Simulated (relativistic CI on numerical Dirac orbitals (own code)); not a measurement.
Radial Dirac CI calculation of Xe.

Command:

```sh
python run_levels.py task.json out
```

Input:

```
atom Xe  Z=54  charge=0  electrons=54
nucleus A=132  rms_radius_fm=4.7859
hamiltonian dirac-coulomb  breit=on  qed=on  c_scale=1
orbitals kli  potential=per-configuration
slater_scale 1
correlation none
mixing on
grid step=0.0125 r_max=259.4
scf mixing=0.1 start=green max_iterations=150 tolerance=2e-08 node_fill=0.05
configurations
  [Kr] 4d10 5s2 5p6
  [Kr] 4d10 5s2 5p5 5d
  [Kr] 4d10 5s2 5p5 6s
  [Kr] 4d10 5s2 5p5 6p
  [Kr] 4d10 5s2 5p4 5d2
end
```

Output:

```
SCF 1: [Kr] 4d10 5s2 5p6
 iter      energy (Ha)   residual   last orbital (Ha)
    1     -7444.708018   8.25e-01     -0.38153
    2     -7445.278530   7.09e-01     -0.38170
    3     -7446.771580   1.76e-01     -0.39331
    4     -7446.869966   2.94e-02     -0.43687
    5     -7446.872389   1.85e-02     -0.43695
    6     -7446.873360   1.95e-03     -0.43203
    7     -7446.873271   1.69e-03     -0.43318
    8     -7446.873386   1.53e-04     -0.43403
    9     -7446.873397   8.47e-05     -0.43397
   10     -7446.873390   2.98e-05     -0.43392
   11     -7446.873392   5.63e-07     -0.43394
   12     -7446.873392   6.64e-08     -0.43394
   13     -7446.873392   2.17e-09     -0.43394
SCF 2: [Kr] 4d10 5s2 5p5 5d
 iter      energy (Ha)   residual   last orbital (Ha)
    1     -7444.365698   8.07e-01     -0.06117
    2     -7444.919454   6.95e-01     -0.06162
    3     -7446.437732   1.30e-01     -0.06614
    4     -7446.502720   3.98e-02     -0.06601
    5     -7446.504747   3.04e-02     -0.06557
    6     -7446.507067   3.67e-03     -0.06354
    7     -7446.506959   1.98e-03     -0.06343
    8     -7446.507073   1.98e-04     -0.06333
    9     -7446.507105   9.30e-05     -0.06326
   10     -7446.507133   6.01e-05     -0.06315
   11     -7446.507128   1.02e-05     -0.06315
   12     -7446.507127   2.31e-06     -0.06316
   13     -7446.507126   2.59e-07     -0.06316
   14     -7446.507126   6.56e-08     -0.06316
   15     -7446.507126   5.17e-08     -0.06316
      ... 31 steps not shown
SCF 5: [Kr] 4d10 5s2 5p4 5d2
 iter      energy (Ha)   residual   last orbital (Ha)
    1     -7443.823679   7.80e-01     -0.06117
    2     -7444.398558   6.76e-01     -0.06599
    3     -7445.940293   2.00e-01     -0.11175
    4     -7446.011311   8.04e-02     -0.11091
    5     -7446.036422   1.69e-02     -0.09344
    6     -7446.037695   6.79e-03     -0.09160
    7     -7446.037761   5.68e-03     -0.09549
    8     -7446.037682   2.14e-03     -0.09329
    9     -7446.037770   2.35e-04     -0.09381
   10     -7446.037797   7.03e-05     -0.09364
   11     -7446.037801   6.51e-05     -0.09363
   12     -7446.037803   2.43e-06     -0.09366
   13     -7446.037803   3.97e-07     -0.09366
   14     -7446.037803   1.38e-08     -0.09366
orbital energies (Ha): 4s -7.3754  4p1/2 -5.6267  4p3/2 -5.1809  4d3/2 -2.3557  4d5/2 -2.2840  5s -0.8637  5p1/2 -0.4776  5p3/2 -0.4339
configuration averages (Ha): Dirac-Coulomb, Breit, QED
  5p6                          -7446.873392    5.770169    3.845792
  5p5 5d                       -7446.507126    5.769834    3.845888
  5p5 6s                       -7446.567584    5.769906    3.845974
  5p5 6p                       -7446.526525    5.769921    3.845896
  5p4 5d2                      -7446.037803    5.769184    3.845947
levels: no., configuration, term, J, E (cm-1), weight
   1 5p6                    1S   0                0.0  0.98
   2 5p5 6s                 3P*  2            67056.2  0.99
   3 5p5 6s                 1P*  1            68310.2  0.57
   4 5p5 6p                 3S   1            75219.9  0.75
   5 5p5 6p                 3D   2            76166.5  0.50
   6 5p5 6p                 3D   3            76321.6  1.00
   7 5p5 6s                 3P*  0            76388.3  0.55
   8 5p5 6p                 1P   1            77014.3  0.57
   9 5p5 6p                 3P   2            77170.2  0.76
  10 5p5 5d                 3P*  1            77531.9  0.37
  11 5p5 6p                 1S   0            78300.4  0.59
  12 5p5 5d                 3F*  4            79716.5  1.00
  13 5p5 5d                 3P*  0            79986.3  0.55
  14 5p5 5d                 3P*  2            80126.1  0.64
lowest total energy -7437.276538 Ha
end: converged
```

Against the reference input this run has: SCF mixing 0.1. The reference run ends at -7437.276538 Ha with Breit and QED terms. The change (SCF mixing 0.1) leaves the energy and the levels as they were.

With so few configurations and no correlation, terms lie too far apart (by 10 to 50 % or more near neutrality), their order can be wrong, and levels of other configurations are missing.
